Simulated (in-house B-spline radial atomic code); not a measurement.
**Binding energies in Mt8+**

NIST's tabulated ground configuration is [Rn] 5f14 6d1; each binding energy is the energy of the ion with one electron taken from that subshell, relaxed, less that of the parent. Computed with a radial B-spline atomic code at the basis-set limit: Dirac-Hartree-Fock, average of configuration, Fermi nucleus of rms radius 6.01962 fm. Energies include first-order Breit, QED and recoil terms.

| subshell | X-ray name | binding energy (eV) | -ε (eV) | relaxation (eV) |
| --- | --- | --- | --- | --- |
| 1s | K | 177427 | 178915.7 | 123.3 |
| 2s | L1 | 35896.6 | 36180.3 | 72.2 |
| 2p1/2 | L2 | 34830.1 | 35130.5 | 79.9 |
| 2p3/2 | L3 | 25655.5 | 25828.0 | 68.8 |
| 3s | M1 | 9710.6 | 9798.3 | 41.2 |
| 3p1/2 | M2 | 9212.4 | 9303.8 | 43.5 |
| 3p3/2 | M3 | 6993.1 | 7052.5 | 37.4 |
| 4s | N1 | 2849.6 | 2882.0 | 20.0 |
| 4p1/2 | N2 | 2610.9 | 2643.6 | 20.4 |
| 4p3/2 | N3 | 1981.2 | 2003.4 | 17.2 |
| 4f5/2 | N6 | 1022.8 | 1041.7 | 18.6 |
| 4f7/2 | N7 | 993.1 | 1010.9 | 18.2 |
| 5s | O1 | 812.3 | 823.6 | 7.9 |
| 5p1/2 | O2 | 706.8 | 717.6 | 7.7 |
| 5p3/2 | O3 | 533.6 | 540.5 | 5.9 |
| 6s | P1 | 232.1 | 234.3 | 1.4 |
| 6p1/2 | P2 | 192.1 | 194.1 | 1.3 |
| 5f5/2 | - | 169.7 | 173.1 | 3.6 |
| 5f7/2 | - | 164.8 | 167.9 | 3.4 |
| 6p3/2 | P3 | 153.8 | 154.7 | 0.7 |
| 6d | - | 106.7 | 107.0 | 0.3 |

Relaxation = -ε minus the binding energy without Breit, QED and recoil terms.

Emission lines follow as differences of binding energies, with λ = 12398.42 eV·Å / E:

```
 line       holes  energy (eV)  wavelength (Å)
 K-L3  1s → 2p3/2     151771.3        0.081691
 K-L2  1s → 2p1/2     142596.7        0.086947
 K-M3  1s → 3p3/2     170433.7        0.072746
L1-M3  2s → 3p3/2      28903.5         0.42896
L3-M1  2p3/2 → 3s      15944.9         0.77758
```

Q: What screening constant σ does Moseley's law, E = (3/4)·13.6057 eV·(Z - σ)², need for K-L3?

A: σ = -12.96.

Moseley's non-relativistic formula needs a falling, then negative, screening constant for heavy elements, because relativity binds the 1s electron more strongly than the formula allows.

Q: What does it cost to remove both a 2s and a 6p3/2 electron?

A: 36072 eV, which is 21.39 eV more than the two single binding energies together.

Q: What does it cost to remove both a 4p1/2 and a 6s electron?

A: 2867.1 eV, which is 24.12 eV more than the two single binding energies together.

Q: What does it cost to remove both a 2p1/2 and a 6p3/2 electron?

A: 35005 eV, which is 21.53 eV more than the two single binding energies together.

Run times: 41 timed runs behind this took 2.1 to 2.8 s of wall time each (median 2.5 s), on one thread (processor not recorded).
